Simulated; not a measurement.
Z-matrix (Å, degrees):
```
B
H 1 1.1811
C 1 1.4934 2 132.80
H 3 1.0697 1 137.18 2 0.02
B 3 1.3854 4 152.47 1 -179.58
C 5 1.4732 3 123.14 4 179.81
H 6 1.0847 5 121.04 3 -103.85
H 6 1.0847 7 112.64 5 154.68
```
Charge 0, multiplicity 1.

Method: frozen-core CCSD(T)/cc-pVTZ // CAM-B3LYP-D3(BJ)/def2-TZVP.

| Item | Value |
|---|---|
| HF energy | -127.40853 Ha |
| MP2 correlation energy | -0.52142 Ha |

**Question.** Estimate the CCSD correlation energy, the (T) correction, the total energy and the T1 diagnostic.

**Answer.** 
```
Property                         Value
-----------------------  -------------
CCSD correlation energy    -0.54700 Ha
(T) correction             -0.02832 Ha
CCSD(T) total energy     -127.98384 Ha
T1 diagnostic                    0.013
```
